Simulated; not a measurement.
Ga2(mu-Cl)2(Me)4 (C4H12Cl2Ga2), SMILES [CH3][Ga]([CH3])[Cl].[CH3][Ga]([CH3])[Cl] (of the two monomers; the molecule is their bridged dimer), neutral, multiplicity 1. Atoms are numbered in the order given.

```xyz
20

Ga     1.6978    -0.0259    -0.0059
Ga    -1.6969     0.0209     0.0119
Cl     0.0239     1.6907     0.0128
C      2.4549    -0.0331     1.7952
H      3.0702    -0.9319     1.9532
H      1.6494    -0.0241     2.5430
H      3.0890     0.8528     1.9522
C      2.4078    -0.0385    -1.8262
H      3.0176    -0.9385    -1.9980
H      3.0388     0.8462    -2.0019
H      1.5833    -0.0303    -2.5531
Cl    -0.0229    -1.6957     0.0183
C     -2.4353     0.0344     1.8208
H     -3.0716    -0.8484     1.9859
H     -3.0450     0.9362     1.9835
H     -1.6222     0.0233     2.5603
C     -2.4257     0.0285    -1.8009
H     -3.0611    -0.8548    -1.9667
H     -1.6086     0.0150    -2.5361
H     -3.0343     0.9299    -1.9699
```
Charge 0, spin multiplicity 1.

Geometry optimised at PBE0-D3(BJ)/def2-SVP. The isomer is the one that the SMILES or the coordinates give; other isomers of the formula were not compared.

Two levels are set side by side: PBE-D3(BJ)/def2-SVP and PBE0-D3(BJ)/def2-SVP. Each level has its own optimised geometry; the coordinates shown are those of the second. Differences are taken from unrounded values.

```tsv
quantity	PBE0-D3(BJ)	PBE-D3(BJ)	PBE-D3(BJ) minus PBE0-D3(BJ)
mean bond length (Å)	1.530	1.542	0.011
bond Ga1–Cl3 (Å)	2.398	2.419	0.021
bond Ga1–C4 (Å)	1.954	1.967	0.014
bond Ga1–C8 (Å)	1.954	1.967	0.014
bond Ga1–Cl12 (Å)	2.398	2.419	0.021
bond Ga2–Cl3 (Å)	2.398	2.419	0.021
bond Ga2–Cl12 (Å)	2.398	2.419	0.021
bond Ga2–C13 (Å)	1.954	1.967	0.014
bond Ga2–C17 (Å)	1.954	1.967	0.014
bond C4–H5 (Å)	1.101	1.108	0.008
bond C4–H6 (Å)	1.099	1.107	0.008
bond C4–H7 (Å)	1.101	1.108	0.008
bond C8–H9 (Å)	1.101	1.108	0.008
bond C8–H10 (Å)	1.101	1.108	0.008
bond C8–H11 (Å)	1.099	1.107	0.008
bond C13–H14 (Å)	1.101	1.108	0.008
bond C13–H15 (Å)	1.101	1.108	0.008
```

Exact exchange shortens and stiffens bonds; PBE has none. Differences between two approximate levels are no errors against the true value.
